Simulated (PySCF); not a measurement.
WCl2O2(tmeda), C6H16Cl2N2O2W (singlet state).
SMILES: `C[N]1(C)CC[N](C)(C)->[W]<-1(=[O])(=[O])([Cl])[Cl]`

The closed-shell ground state was solved at several levels (PySCF, density fitting, gas phase). Isolated species at its PBE0-D3(BJ)/def2-SVP geometry, gas phase. Atoms past krypton carry effective core potentials; spin–orbit coupling is left out.

| level | basis functions | total energy (Eh) | HOMO (eV) | LUMO (eV) | gap (eV) | dipole (D) |
| --- | --- | --- | --- | --- | --- | --- |
| PBE0/pcSseg-1 (def2-TZVP on W) | 338 | -1484.9798 | -8.25 | -2.05 | 6.20 | 8.12 |
| wB97X-D/def2-SVPD | 423 | -1485.1807 | -10.09 | -0.45 | 9.64 | 7.94 |

(1) Estimate the row for wB97X-D/pcSseg-1 (def2-TZVP on W), a basis of 338 functions; the other rows only guide the guess.

(2) Over all these levels, which gives the widest orbital gap and which the narrowest?

(3) How far do the dipole and the HOMO energy spread over the levels?

Results:

(1) Total energy -1485.7300 Eh, HOMO -10.13 eV, LUMO -0.31 eV, gap 9.82 eV, dipole 8.23 D.

(2) wB97X-D/pcSseg-1 (def2-TZVP on W) (range-separated hybrid) has the widest, 9.82 eV, and PBE0/pcSseg-1 (def2-TZVP on W) (global hybrid, 25 % exact exchange) the narrowest, 6.20 eV. The two share the basis. From the narrowest to the widest the HOMO moves by -1.88 eV and the LUMO by +1.74 eV.

(3) The dipole runs from 7.94 to 8.23 D (mean 8.10 D) and the HOMO from -10.13 to -8.25 eV.

Note: wB97X-D ran without an empirical dispersion term, which enters the total energy and its gradient alone.

Wall time of the runs with 29 atoms in the input: PBE0/pcSseg-1 W:def2-TZVP NMR shielding, 1.7 min; wB97X-D/pcSseg-1 W:def2-TZVP NMR shielding, 1.8 min; TDDFT wB97X-D/def2-SVPD, 3.2 min. They ran on 2 threads of Intel Xeon 6975P-C. Each time covers all that its run computed. The hosts were shared, so the times are rough.
